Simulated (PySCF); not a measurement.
## Correlation energy of Rn⁷⁴⁺ (radon, charge +74)

[Ne] 3s2, closed-shell 1S. Calculation: PySCF 2.14, in an even-tempered Gaussian basis (17 s from 25 bohr⁻², ratio 2.5; 12 p from 33 bohr⁻², ratio 2.5; 4 d from 120 bohr⁻², ratio 2.7; 4 f from 180 bohr⁻², ratio 2.7); the spin-free X2C one-electron Hamiltonian (Gaussian nucleus). Frozen: 1s2; 10 electrons correlated; the 17 highest virtual orbitals of each spin left out.

```csv
level,correlation energy (mhartree)
CCSD,-499.79
(T),-0.20
CCSD(T),-499.99
```

Diagnostics: T1 = 6.4e-05, D1 = 0.0002, largest double amplitude 0.022.

Cost of the coupled-cluster step: of the order of 2.9 core-seconds, for 10 correlated electrons.

Iterations:

```
CC2 = 0
CCSD nocc = 5, nmo = 83
frozen orbitals [0, 84, 85, 86, 87, 88, 89, 90, 91, 92, 93, 94, 95, 96, 97, 98, 99, 100]
max_cycle = 100
direct = 0
conv_tol = 1e-08
conv_tol_normt = 1e-06
diis_space = 8
diis_start_cycle = 0
Init t2, MP2 energy = -16253.6198742159  E_corr(MP2) -0.49139257877395
Init E_corr(CCSD) = -0.49139257877395
cycle = 1  E_corr(CCSD) = -0.498750823023136  dE = -0.00735824425  norm(t1,t2) = 0.00362133
cycle = 2  E_corr(CCSD) = -0.499656300378704  dE = -0.000905477356  norm(t1,t2) = 0.000471247
cycle = 3  E_corr(CCSD) = -0.499787424734861  dE = -0.000131124356  norm(t1,t2) = 6.23355e-05
cycle = 4  E_corr(CCSD) = -0.499787370226857  dE = 5.45080044e-08  norm(t1,t2) = 2.10152e-07
cycle = 5  E_corr(CCSD) = -0.49978736977857  dE = 4.48286797e-10  norm(t1,t2) = 8.37633e-10
CCSD converged
E(CCSD) = -16253.6282690069  E_corr = -0.4997873697785699
CCSD(T) correction = -0.000200763588555761
```

At this charge the one-electron X2C treatment keeps the bare 1/r₁₂, with no two-electron picture change or Breit term. The effect here is smaller than on the frozen 1s shell; and a scalar Hamiltonian misses the large spin-orbit splitting of the p shells, which matters for ns² → np² pairs.
